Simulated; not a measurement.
Results of a calculation; reference values are marked as such.
Kr3+, 33 electrons, occupied as [Ar] 3d10 4s2 4p3. Level of theory: Dirac Kohn-Sham, BP86, spin-unpolarised, spherical densities, finite nucleus; open shells are shared between the two j in proportion to 2j + 1; Fermi nuclear charge, rms radius 4.1884 fm (a radial shooting solver on a logarithmic mesh with Libxc functionals).

Unscreened Slater integrals over Kohn-Sham orbitals (eV). Large and small components are both included. Empty in this configuration: 4d3/2.

| integral | value |
|---|---|
| F0(4p3/2,4p3/2) | 14.679 |
| F2(4p3/2,4p3/2) | 7.7934 |
| F0(4p3/2,4p1/2) | 14.795 |
| G2(4p3/2,4p1/2) | 7.8458 |
| F0(4p3/2,4s1/2) | 15.582 |
| G1(4p3/2,4s1/2) | 10.498 |
| F0(4p3/2,3d5/2) | 18.951 |
| F2(4p3/2,3d5/2) | 4.1941 |
| G1(4p3/2,3d5/2) | 1.4158 |
| G3(4p3/2,3d5/2) | 1.3232 |
| F0(4p3/2,4d3/2) | 12.147 |
| F2(4p3/2,4d3/2) | 5.9067 |
| G1(4p3/2,4d3/2) | 7.1485 |
| G3(4p3/2,4d3/2) | 4.3773 |
| F0(4p1/2,4p1/2) | 14.915 |
| F0(4p1/2,4s1/2) | 15.728 |
| G1(4p1/2,4s1/2) | 10.680 |
| F0(4p1/2,3d5/2) | 19.227 |
| G3(4p1/2,3d5/2) | 1.3728 |
| F0(4p1/2,4d3/2) | 12.206 |
| G1(4p1/2,4d3/2) | 7.0580 |
| F0(4s1/2,4s1/2) | 16.717 |
| F0(4s1/2,3d5/2) | 21.216 |
| G2(4s1/2,3d5/2) | 1.8748 |
| F0(4s1/2,4d3/2) | 12.602 |
| G2(4s1/2,4d3/2) | 4.8044 |
| F0(3d5/2,3d5/2) | 44.907 |
| F2(3d5/2,3d5/2) | 21.608 |
| F4(3d5/2,3d5/2) | 13.616 |
| F0(3d5/2,4d3/2) | 14.254 |
| F2(3d5/2,4d3/2) | 2.2855 |
| G2(3d5/2,4d3/2) | 0.84194 |
| G4(3d5/2,4d3/2) | 0.61916 |
| F0(4d3/2,4d3/2) | 10.660 |
| F2(4d3/2,4d3/2) | 5.5274 |

Time and hardware: the calculation behind this took 0.12 s (wall time) on one thread (processor not recorded).
